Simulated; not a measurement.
The numbers below are computed, except where a source is named.
Rf4+, configuration [Rn] 5f14.

Level of theory: non-relativistic Kohn-Sham, LDA (Slater exchange, Perdew-Wang correlation), spin-polarised, spherical densities, point nucleus; relativity is left out, which matters for an element this heavy (a radial shooting solver on a logarithmic mesh with Libxc functionals).

Energy parts (eV):
part                       energy
total                  -934095.13
kinetic                 933870.62
electron-nucleus      -2213260.66
Hartree                 359455.42
exchange-correlation    -14160.51

Orbitals (lengths in bohr, moments of r in powers of bohr):
| orbital | occ. | eigenvalue (eV) | <1/r> | <r> |
|---|---|---|---|---|
| 1s | 2 | -129554.6 | 103.4 | 0.01453 |
| 2s | 2 | -23065.29 | 24.65 | 0.06054 |
| 2p | 6 | -22414.37 | 24.71 | 0.05097 |
| 3s | 2 | -6074.024 | 9.813 | 0.1493 |
| 3p | 6 | -5745.562 | 9.788 | 0.1411 |
| 3d | 10 | -5129.697 | 9.756 | 0.1217 |
| 4s | 2 | -1655.570 | 4.553 | 0.3120 |
| 4p | 6 | -1497.149 | 4.486 | 0.3094 |
| 4d | 10 | -1199.361 | 4.355 | 0.3016 |
| 4f | 14 | -781.1091 | 4.161 | 0.2814 |
| 5s | 2 | -397.1004 | 2.197 | 0.6230 |
| 5p | 6 | -330.8462 | 2.111 | 0.6424 |
| 5d | 10 | -212.0311 | 1.917 | 0.6930 |
| 6s | 2 | -85.9989 | 0.9332 | 1.382 |
| 5f | 14 | -67.5481 | 1.490 | 0.8769 |
| 6p | 6 | -66.7006 | 0.8399 | 1.522 |

The highest occupied level is 6p at -66.701 eV. The density falls to 0.001 e/bohr^3 at r = 3.14 bohr. Summed over all electrons, <r^2> = 45.18 bohr^2, which gives a Langevin (diamagnetic) susceptibility term of -35.8 x 10^-6 cm^3/mol. Virial ratio -V/T = 2.00024.

The run behind this took 0.33 s of wall time on one thread (processor not recorded).
